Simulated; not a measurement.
Problem. All-electron atom: Lr8+ in [Rn] 5f9. Method: non-relativistic Kohn-Sham, LDA (Slater exchange, Perdew-Wang correlation), spin-unpolarised, spherical densities, point nucleus; relativity is left out, which matters for an element this heavy; computed with a radial shooting solver on a logarithmic mesh with Libxc functionals. Some entries of the table are withheld. Estimate them.

| orbital | occ. | eigenvalue (hartree) | <r^2> (bohr^2) | r(max) (bohr) |
|---|---|---|---|---|
| 1s | 2 | -4670.115 | (1) | (2) |
| 2s | 2 | -832.8876 | 0.004378 | 0.05258 |
| 2p | 6 | -809.2238 | 0.003204 | 0.04062 |
| 3s | 2 | (3) | 0.02593 | 0.1411 |
| 3p | 6 | -209.5080 | 0.02351 | 0.1319 |
| 3d | 10 | -187.1821 | 0.01759 | 0.1022 |
| 4s | 2 | -62.70850 | 0.1120 | 0.3033 |
| 4p | 6 | -56.98439 | 0.1110 | 0.2990 |
| 4d | 10 | -46.23134 | 0.1071 | (4) |
| 4f | 14 | -31.15326 | 0.09417 | (5) |
| 5s | 2 | -17.61002 | 0.4391 | 0.6031 |
| 5p | 6 | -15.20918 | 0.4672 | 0.6153 |
| 5d | 10 | -10.89365 | 0.5415 | 0.6432 |
| 6s | 2 | -5.69388 | 1.828 | 1.218 |
| 5f | 9 | -5.55698 | 0.7877 | 0.7116 |
| 6p | 6 | -4.88225 | 2.096 | (6) |

Solution. 
(1) 1s <r^2> (bohr^2): 0.0002876
(2) 1s r(max) (bohr): 0.009749
(3) 3s eigenvalue (hartree): -221.4159
(4) 4d r(max) (bohr): 0.2850
(5) 4f r(max) (bohr): 0.2361
(6) 6p r(max) (bohr): 1.292

Time and hardware: the run behind this took 0.12 s of wall time on one thread (processor not recorded).
